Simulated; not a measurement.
One change: `O[CH]1[CH2][Al]1[Cl]` becomes `[Cl][Al]1[CH2][CH2]1`.

PBE0-D4/def2-TZVP geometries, multiplicity 1. Each molecule was computed in one conformer, which needn't be the lowest.

```csv
property,`O[CH]1[CH2][Al]1[Cl]`
size of the dipole moment (B3LYP/def2-TZVPP) / D,1.27
HOMO energy (B3LYP/def2-TZVPP) / eV,-5.75
size of the dipole moment (PBE/def2-TZVPP) / D,1.11
HOMO–LUMO gap (B3LYP/def2-TZVPP) / eV,4.32
HOMO energy (PBE0/def2-TZVPP) / eV,-5.94
HOMO–LUMO gap (PBE/def2-TZVPP) / eV,2.77
```

Problem. Give the same properties after the change, and the shifts. (Estimate.)

Solution. The calculation gave: 
```tsv
property	`[Cl][Al]1[CH2][CH2]1`	shift
size of the dipole moment (B3LYP/def2-TZVPP) / D	0.27	-1.00
HOMO energy (B3LYP/def2-TZVPP) / eV	-6.01	-0.26
size of the dipole moment (PBE/def2-TZVPP) / D	0.38	-0.73
HOMO–LUMO gap (B3LYP/def2-TZVPP) / eV	4.77	0.45
HOMO energy (PBE0/def2-TZVPP) / eV	-6.20	-0.26
HOMO–LUMO gap (PBE/def2-TZVPP) / eV	3.24	0.47
```

With PBE0 the HOMO falls by 0.26 eV and the LUMO rises by 0.21 eV, so the gap widens by about 0.47 eV. PBE moves the HOMO by -0.31 eV and ωB97M-V by -0.27 eV. Dipoles are sizes alone; their direction can turn.

B3LYP here is the variant with VWN-RPA as its local correlation; programs differ in this.

Positive LUMOs are unbound, so they and the gaps depend on the basis.

Wall-clock times of runs on species here (8 to 9 atoms): PBE0-D4/def2-TZVPP single point (2 runs), 2.8 to 3.2 s each on 2 to 4 threads; B97M-V/def2-TZVPP single point, 11 s on 2 threads; PBE0-D4/def2-TZVP relaxation (2 runs), 27 to 42 s each on 2 to 4 threads; PBE0-D4/def2-TZVP vibrational analysis, 2 min on 2 threads. They ran on Arm Neoverse V1 or Intel Xeon Platinum 8259CL. The hosts were shared, and the program was a development build.
